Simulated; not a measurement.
`C=C(F)C(F)=C(F)F`, relaxed with RKS PBE-D4/def2-SVP from a rough embedded geometry. The force threshold is 0.03 eV/Å; the program also tests the step.

Charge 0, multiplicity 1.

Start:

```xyz
10

C    -1.814    0.114    0.490
C    -0.486    0.324    0.424
F    -0.006    1.243    1.258
C     0.407   -0.329   -0.394
F    -0.053   -1.238   -1.319
C     1.766   -0.093   -0.476
F     2.542   -0.748   -1.322
F     2.297    0.817    0.381
H    -2.225   -0.682   -0.192
H    -2.430    0.592    1.152
```

```csv
step,energy (eV),largest force (eV/Å),largest move (Å)
1,-15019.0702,4.522,0.000
2,-15019.4897,1.901,0.098
3,-15019.5805,0.266,0.065
4,-15019.5879,0.049,0.036
5,-15019.5884,0.032,0.011
6,-15019.5887,0.004,0.014
```

End:

```xyz
10

C    -1.851    0.067    0.470
C    -0.532    0.336    0.459
F     0.003    1.254    1.288
C     0.440   -0.309   -0.419
F    -0.066   -1.226   -1.268
C     1.778   -0.085   -0.467
F     2.575   -0.723   -1.305
F     2.428    0.773    0.293
H    -2.260   -0.686   -0.214
H    -2.515    0.600    1.162
```

Hardware: 8 threads of an Arm Neoverse V1 on a shared host. Wall time 7 s, peak host memory 0.18 GiB.
